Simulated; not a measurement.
Values are calculated unless marked as measured or tabulated.
Species: the radium ion Ra57+. Configuration: [Ar] 3d10 4s2 4p1. Level of theory: Dirac Kohn-Sham, exchange-only PBE, spin-unpolarised, spherical densities, finite nucleus; open shells fill j = l - 1/2 first; Fermi nuclear charge, rms radius 5.7211 fm (a radial shooting solver on a logarithmic mesh with Libxc functionals).

Unscreened Slater integrals over Kohn-Sham orbitals (cm^-1). Large and small components are both included. Empty in this configuration: 4p3/2.

integral           value
F0(4p1/2,4p1/2)   655970
F0(4p1/2,4s1/2)   649160
G1(4p1/2,4s1/2)   427530
F0(4p1/2,3d5/2)   817850
G3(4p1/2,3d5/2)    83149
F0(4p1/2,3d3/2)   823890
G1(4p1/2,3d3/2)    81644
F0(4p1/2,4p3/2)   630540
G2(4p1/2,4p3/2)   309880
F0(4s1/2,4s1/2)   643240
F0(4s1/2,3d5/2)   801900
G2(4s1/2,3d5/2)    78871
F0(4s1/2,3d3/2)   807300
G2(4s1/2,3d3/2)    77465
F0(4s1/2,4p3/2)   625010
G1(4s1/2,4p3/2)   412030
F0(3d5/2,3d5/2)  1380100
F2(3d5/2,3d5/2)   710330
F4(3d5/2,3d5/2)   458720
F0(3d5/2,3d3/2)  1403400
F2(3d5/2,3d3/2)   717310
G2(3d5/2,3d3/2)   697760
G4(3d5/2,3d3/2)   450300
F0(3d5/2,4p3/2)   770800
F2(3d5/2,4p3/2)   227750
G1(3d5/2,4p3/2)    72709
G3(3d5/2,4p3/2)    74348
F0(3d3/2,3d3/2)  1428400
F2(3d3/2,3d3/2)   726310
F0(3d3/2,4p3/2)   776130
F2(3d3/2,4p3/2)   222960
G1(3d3/2,4p3/2)    72511
G3(3d3/2,4p3/2)    72707
F0(4p3/2,4p3/2)   609080
F2(4p3/2,4p3/2)   313190

Time and hardware: the calculation behind this needed 0.08 s of wall time on one thread (processor not recorded).
